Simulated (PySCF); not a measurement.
Input for PySCF:
```python
from pyscf import gto, scf, mp

mol = gto.M(
    atom='''
S    -0.00426082    0.01335767    1.14805323
C     0.01929047    1.29020021   -0.06753540
C    -0.01728820   -1.19482996   -0.08588622
C     0.01570540    0.73094110   -1.26843948
C    -0.00465609   -0.66848623   -1.33994694
H     0.03310944    2.31060780    0.24930890
H    -0.03364272   -2.22856990    0.19962805
H    -0.00960313   -1.24271139   -2.24694036
''',
    basis='def2-sv(p)',
    spin=1,
    verbose=4,
)

mf = scf.UHF(mol)
mf.kernel()

pt = mp.MP2(mf, frozen=9)
pt.kernel()
print('E(MP2) = %.10f' % pt.e_tot)
```

### Question
Give the MP2 correlation energy at the level MP2/def2-SV(P) run with PySCF.

### Answer
-0.5787 Eh

### Question
What SCF-reference dipole moment does MP2/def2-SV(P) give?

### Answer
0.55 D

### Question
Estimate the SCF-reference HOMO energy that MP2/def2-SV(P) returns for this input.

### Answer
-9.17 eV

### Question
Estimate the nuclear repulsion energy that MP2/def2-SV(P) returns for this input.

### Answer
193.3419 Eh

### Question
Predict the SCF-reference Mulliken (on the basis functions themselves) charges in atom order from MP2/def2-SV(P).

### Answer
S1 0.03, C2 -0.26, C3 -0.19, C4 0.10, C5 -0.18, H6 0.18, H7 0.17, H8 0.15

### Question
Predict the number of basis functions from MP2/def2-SV(P).

### Answer
80

These values belong to the state on which the SCF converged, which isn't shown to be the lowest. This UHF state is strongly spin-contaminated: its <S²> is 1.09, well above the value of a pure doublet. The MP2 correlation energy, dipole moment, orbital energy and charges all rest on it.
